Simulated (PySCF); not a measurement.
Cf⁷⁵⁺: ionisation energy

Cf⁷⁵⁺ [Ar] 3d5 (6S) → Cf⁷⁶⁺ [Ar] 3d4 (5D), as a difference of total energies. Calculation: PySCF 2.14, in an uncontracted even-tempered set (16 s from 25 bohr⁻², ratio 2.5; 10 p from 33 bohr⁻², ratio 2.5; 7 d from 33 bohr⁻², ratio 2.5; 4 f from 120 bohr⁻², ratio 2.7; 3 g from 180 bohr⁻², ratio 2.7); no relativity, point nucleus. Correlated levels: outer shells: [Ne] frozen; virtual orbitals above 40 to 60 times the deepest correlated orbital energy dropped. The calculations carry no spin-orbit coupling.

| method | ionisation energy (eV) |
| --- | --- |
| UHF | 9713.8 |
| LDA | 9706.6 |
| PBE | 9706.3 |
| PBE0 | 9708.7 |
| r2SCAN | 9709.7 |
| TPSS | 9704.8 |
| PW91 | 9706.8 |
| MP2 (outer shells) | 9713.2 |
| SCS-MP2 (outer shells) | 9712.5 |

Spin-orbit coupling is strong in these open shells (close to jj coupling). The scalar numbers leave it out and a first-order estimate fails, so it can dominate the gap to the real levels.

All relativistic terms are absent from these numbers, so their closeness to the reference says little about the methods.

For comparison: 9660 ± 100 eV (theoretical estimate listed by NIST; NIST Atomic Spectra Database, ionization energies).
